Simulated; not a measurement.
All-electron atom: Ar+ in [Ne] 3s2 3p5. All-electron calculation, scalar-relativistic Kohn-Sham, PBE, spin-polarised, spherical densities, finite nucleus; open shells are filled with parallel spins first; Fermi nuclear charge, rms radius 3.4274 fm. Program: a radial shooting solver on a logarithmic mesh with Libxc functionals.

X-ray form factor f0, the Fourier transform of the density (f0(0) = 17):

sin(theta)/lambda (1/angstrom)  f0 (electrons)
0.05                                    16.639
0.1                                     15.655
0.15                                    14.290
0.2                                     12.817
0.25                                    11.442
0.3                                     10.273
0.4                                      8.608
0.5                                      7.586
0.6                                      6.862
0.8                                      5.619
1                                        4.447
1.25                                     3.247
1.5                                      2.428
2                                        1.616

The run behind this took 0.11 s (wall time) on one thread (processor not recorded).
